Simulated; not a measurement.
A set of 12 reactions (group exchange), with CCSD(T)/CBS values in kJ/mol:

```json
{"reaction": "`BNC(C)F` + `CSBO` → `BCSBO` + `CC(N)F`", "ΔE": "108.1"}
{"reaction": "`CO[SiH2]BO` + `[AlH3]` → `OB[SiH2][AlH2]` + CH₃OH", "ΔE": "78.4"}
{"reaction": "`C[CH](O)[SnH3]` + `BB([SiH3])S` → `B[B]([SiH3])[SnH3]` + `CC(O)S`", "ΔE": "75.3"}
{"reaction": "`CCCCCCCC=O` + CH₃OH → `CCCCCCCCO` + `C=O`", "ΔE": "22.9"}
{"reaction": "`CB[BH][InH][NH2]` + `OO` → `CBBO` + `[NH2][InH][OH]`", "ΔE": "-482.0"}
{"reaction": "`C#CCC#N` + `C#C[SiH](Cl)Cl` → `C#C[Si](Cl)(Cl)C#C` + `CC#N`", "ΔE": "-81.3"}
{"reaction": "`O/C=C/[SiH3]` + `COC(O)S` → `O/C=C/[SiH2]O` + `COCS`", "ΔE": "-152.4"}
{"reaction": "`CB[BH][InH][NH2]` + `NCN` → `CBBN` + `N[CH2][InH][NH2]`", "ΔE": "-127.8"}
{"reaction": "`FC[SiH](F)Cl` + `C=C` → `C=CC[SiH](F)Cl` + H–F", "ΔE": "-94.6"}
{"reaction": "`C=C(F)BS` + `C=CF` → `C=C(F)/C=C/F` + `BS`", "ΔE": "30.3"}
{"reaction": "`FCC(Br)I` + `N[SiH](N)F` → `N[Si](N)(F)CF` + `BrCI`", "ΔE": "-8.4"}
{"reaction": "`C#CCO` + CH₃NH₂ → `C#CCCN` + H₂O", "ΔE": "-70.1"}
```

Program: an electronic-structure code. Geometries: PBE0-D4/def2-TZVP. ΔE: electronic, gas phase. CCSD(T)/CBS adds triple-zeta CCSD(T) − MP2 to the extrapolated MP2 energy (def2 sets, frozen cores). This one scheme is used for every species. Double bonds are as drawn, so ΔE can hold a change between cis and trans. DFT in def2-TZVPP. B3LYP here is the variant with VWN-RPA as its local correlation; programs differ in this. def2 core potentials past Kr. For Br, I, In, Sn outer-core shells are correlated without core-valence functions, which leaves a few kJ/mol of doubt a bond. Scalar relativity is left out up to krypton. Each species was taken in one conformer, which may not be the lowest. Close contacts that the SMILES don't draw, and that count in the energies: S···B 2.14 Å in `BCSBO`.

Problem. Give the mean, mean absolute and largest difference (level minus CCSD(T)/CBS, kJ/mol) for: B3LYP-D4, ωB97X-V, ωB97M-V, PBE, r2SCAN, PBE0, HF/def2-TZVPP, CCSD/def2-TZVPP, CCSD(T)/def2-TZVPP, HF/def2-QZVPP, MP2/def2-QZVPP, SCS-MP2/def2-QZVPP, MP2/CBS(def2), CCSD/CBS(def2). (Estimate.)

Solution. The program gave:
```
             level  mean  mean absolute  largest
          B3LYP-D4   4.7            6.8     18.4
           ωB97X-V   4.8            6.1     15.0
           ωB97M-V   3.3            4.6     11.2
               PBE   4.4           12.5     39.5
            r2SCAN   2.4            7.1     18.5
              PBE0   2.9            8.9     22.9
     HF/def2-TZVPP   7.7           14.4     35.5
   CCSD/def2-TZVPP   2.7            3.5      7.9
CCSD(T)/def2-TZVPP   2.0            2.6      9.1
     HF/def2-QZVPP   7.4           14.9     35.9
    MP2/def2-QZVPP  -3.5            6.8    -19.9
SCS-MP2/def2-QZVPP   0.2            4.7    -15.0
     MP2/CBS(def2)  -4.2            7.3    -22.6
    CCSD/CBS(def2)   0.7            2.2      6.1
```

The largest T1 diagnostic in the set is 0.016, for `[NH2][InH][OH]` (customary mark 0.02).

CCSD(T)/CBS is a level of theory with its own doubt, and the functionals carry their triple-zeta basis error, so these figures describe this set and don't rank the functionals.

Wall times of runs on species here (2 to 27 atoms): PBE0-D4/def2-TZVPP single point (46 runs), 0.15 to 14 s each on 2 to 5 threads, plus one NVIDIA H100 GPU for 3 of the runs; B97M-V/def2-TZVPP single point (36 runs), 0.45 to 23 s each on 2 to 5 threads, plus one NVIDIA H100 GPU for 2 of the runs; CCSD(T)/def2-QZVPP single point (12 runs), 0.75 to 87 s each on 2 to 4 threads, plus one NVIDIA H100 GPU for 4 of the runs; wB97M-V/def2-TZVPP single point (46 runs), 0.55 to 35 s each on 2 to 5 threads, plus one NVIDIA H100 GPU for 3 of the runs; PBE0-D4/def2-TZVP relaxation (46 runs), 0.76 s to 2.9 min each on 2 to 5 threads, plus one NVIDIA H100 GPU for 4 of the runs; PBE0-D4/def2-TZVP vibrational analysis (34 runs), 0.8 s to 5.9 min each on 2 to 4 threads, plus one NVIDIA H100 GPU for one of the runs. They ran on various AMD EPYC, Arm Neoverse and Intel Xeon processors (where recorded). Some hosts and some GPUs were shared, so the times are rough. The program was a development build.
